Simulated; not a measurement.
Input (B3LYP-D3(BJ)/def2-TZVP):

Input:
```yaml
crystal:
  periodic: [false, false, false]
  atoms:
    - {symbol: Br, position_ang: [0.54614697, 1.80046883, 2.47661563]}
    - {symbol: H, position_ang: [0.64758140, 2.96771512, 3.21169180]}
    - {symbol: O, position_ang: [-0.13662715, 0.38450938, -0.58285945]}
    - {symbol: H, position_ang: [-0.27715768, -0.10344926, -1.45783912]}
    - {symbol: H, position_ang: [0.76242101, 0.08906931, -0.19655618]}
    - {symbol: O, position_ang: [2.07542621, -0.46205126, 0.36157974]}
    - {symbol: H, position_ang: [2.02872341, -0.77651123, 1.26923950]}
    - {symbol: H, position_ang: [2.84286510, 0.11339561, 0.29642404]}
    - {symbol: O, position_ang: [-1.86835353, -0.47771367, 1.08090974]}
    - {symbol: H, position_ang: [-1.68349566, -0.25766901, 1.99868869]}
    - {symbol: H, position_ang: [-2.81204951, -0.36538480, 0.93642649]}
    - {symbol: O, position_ang: [-0.49874833, -0.90739199, -2.77596462]}
    - {symbol: H, position_ang: [0.10123032, -1.59860857, -3.06868370]}
    - {symbol: H, position_ang: [-0.87414443, -0.49561915, -3.55884883]}
    - {symbol: H, position_ang: [-0.85707246, 0.08040537, 0.07178095]}
basis:
  gaussian:
    orbitals: def2-TZVP
hamiltonian:
  xc: b3lyp
  dispersion: d3bj
total_charge: 1
relax: {f_tol: 0.002, max_steps: 150}
```

End of the output:

```
integrals: 0.15 GiB planned
1457 factors; their error is unknown
0.23 GiB of the device are held for the grids
1.20 GiB of device memory are held for the factors and their scratch space
mean field: 0.95 GiB planned
mean field -78397.42947683 eV, -2881.0523935873 hartree, gradient 8.4e-6 eV, S^2 0.000000; 0 other end points of the search recorded, 0 dependent functions left out
the calculation of the forces begins
reference -78397.42977626 eV, -2881.0524045909 hartree; 38, 38 occupied and 194, 194 virtual orbitals, 1457 factors
relax step  69: F+E_penalty+E_count = -78397.73900132 eV  Δ(F+E_penalty+E_count) = -5.495e-7 eV  max|allowed force component| = 2.711e-3 eV/Å  Δτ_max = 0.0034 Å  (32 SCF iters, accepted)
these checks for a lower state are left out or cut short: starts, cluster_reference, orbital_swaps, neighbouring_geometries, increment
integrals: 0.15 GiB planned
1457 factors; their error is unknown
0.23 GiB of the device are held for the grids
1.20 GiB of device memory are held for the factors and their scratch space
mean field: 0.95 GiB planned
mean field -78397.42946359 eV, -2881.0523931006 hartree, gradient 8.4e-6 eV, S^2 0.000000; 0 other end points of the search recorded, 0 dependent functions left out
the calculation of the forces begins
reference -78397.42976301 eV, -2881.0524041040 hartree; 38, 38 occupied and 194, 194 virtual orbitals, 1457 factors
relax step  70: F+E_penalty+E_count = -78397.73900255 eV  Δ(F+E_penalty+E_count) = -1.224e-6 eV  max|allowed force component| = 1.809e-3 eV/Å  Δτ_max = 0.0016 Å  (32 SCF iters, accepted)
integrals: 0.15 GiB planned
1457 factors; their error is unknown
0.23 GiB of the device are held for the grids
1.20 GiB of device memory are held for the factors and their scratch space
mean field: 0.95 GiB planned
mean field evaluation 512: about -78396.9389 eV, gradient 9.8e0 eV
mean field -78397.42946359 eV, -2881.0523931006 hartree, gradient 8.4e-6 eV, S^2 0.000000; 1 other end points of the search recorded, 0 dependent functions left out
the calculation of the forces begins
reference -78397.42976301 eV, -2881.0524041040 hartree; 38, 38 occupied and 194, 194 virtual orbitals, 1457 factors
Total energy: -78397.73930197 eV, -2881.0637794511 hartree
Atom 0 at     0.482451     0.215077     3.386507 Å, force    -0.000121     0.000033    -0.000030 eV/Å
Atom 1 at     0.640860     1.554590     3.858224 Å, force     0.000044     0.000012     0.000090 eV/Å
Atom 2 at    -0.109746     0.321517    -0.950165 Å, force    -0.001809     0.000084    -0.000384 eV/Å
Atom 3 at    -0.251698    -0.456583    -1.584462 Å, force     0.000474     0.000468     0.000519 eV/Å
Atom 4 at     0.802872     0.300513    -0.496810 Å, force     0.001354    -0.000209     0.000688 eV/Å
Atom 5 at     2.130138     0.227612     0.266228 Å, force    -0.000131     0.000007    -0.000400 eV/Å
Atom 6 at     2.959856     0.606511    -0.046911 Å, force    -0.000183    -0.000060    -0.000070 eV/Å
Atom 7 at     2.121440     0.279078     1.232413 Å, force    -0.000134    -0.000007     0.000070 eV/Å
Atom 8 at    -1.929038     0.510457     0.827011 Å, force    -0.000446     0.000608     0.001223 eV/Å
Atom 9 at    -1.652326     0.541883     1.753691 Å, force     0.000343    -0.000351    -0.000337 eV/Å
Atom 10 at    -2.751706     1.006631     0.742769 Å, force    -0.000065    -0.000172    -0.000594 eV/Å
Atom 11 at    -0.472535    -1.578282    -2.623407 Å, force    -0.000043    -0.000005     0.000019 eV/Å
Atom 12 at    -0.520989    -2.528151    -2.467825 Å, force     0.000024    -0.000025    -0.000226 eV/Å
Atom 13 at    -0.592670    -1.426201    -3.567862 Å, force    -0.000032    -0.000199    -0.000009 eV/Å
Atom 14 at    -0.860162     0.416512    -0.266796 Å, force     0.000724    -0.000184    -0.000560 eV/Å
Dipole moment:    -0.176891     0.020494    -1.280946 e Å
```

It need not be the lowest isomer of its formula.
